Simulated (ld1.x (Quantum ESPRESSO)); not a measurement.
**Scattering properties, PAW potential for hydrogen**

H (Z = 1), PAW, made with ld1.x (Quantum ESPRESSO) 7.5 (LDA (PZ), fully relativistic). Core none, reference 1s1. Waves: 1s (bound): rcut 0.90, rcutus 1.15 bohr; 1s channel at 0.55 Ry: rcut 0.90, rcutus 1.15 bohr. Local part: all-electron potential smoothed inside 0.95 bohr (lloc = -2). Core correction: none. Augmentation charge: PSQ, inside the norm-conserving radii.

Open shells are filled in proportion to 2j + 1 (rel_dist='average').

The phase is arctan(r·u′/u) with u = r·R(r), unwrapped; energies in Ry, scanned from -2 to 5 Ry. A pole is an energy at which the radial function vanishes at the test radius. The pseudo phase is shifted by a multiple of π to meet the all-electron one at the reference energy, and phase errors are pseudo minus all-electron; the curves can meet again beyond the range given. Levels narrower than the energy grid can be missing from the lists of poles.

Task: For each channel, where are the poles, and over which energies does the pseudopotential scatter like the atom?

Result:

```csv
channel,radius (bohr),reference energy (Ry),"poles, all-electron","poles, pseudo",unbroken range about the reference energy with phases within 0.05 rad,phase error 1 Ry above the reference energy (rad)
s,1.25,-0.47,2.87,2.87,the whole range,+0.000
```

Phases in the s channel:

```csv
E (Ry),all-electron,pseudo
-2.00,0.803,0.803
-1.76,0.727,0.727
-1.52,0.630,0.630
-1.28,0.509,0.509
-1.04,0.355,0.355
-0.80,0.164,0.164
-0.56,-0.062,-0.062
-0.32,-0.306,-0.306
-0.08,-0.542,-0.542
0.16,-0.750,-0.750
0.40,-0.920,-0.920
0.64,-1.055,-1.055
0.88,-1.163,-1.163
1.12,-1.249,-1.249
1.36,-1.319,-1.319
1.60,-1.376,-1.376
1.84,-1.425,-1.425
2.08,-1.466,-1.466
2.32,-1.502,-1.502
2.56,-1.534,-1.534
2.80,-1.563,-1.563
3.04,-1.589,-1.589
3.28,-1.613,-1.613
3.52,-1.635,-1.635
3.76,-1.657,-1.657
4.00,-1.677,-1.677
4.24,-1.696,-1.696
4.48,-1.715,-1.715
4.72,-1.734,-1.734
4.96,-1.753,-1.753
```

Timing: the calculation behind this took 2.4 s on one thread (processor not recorded).
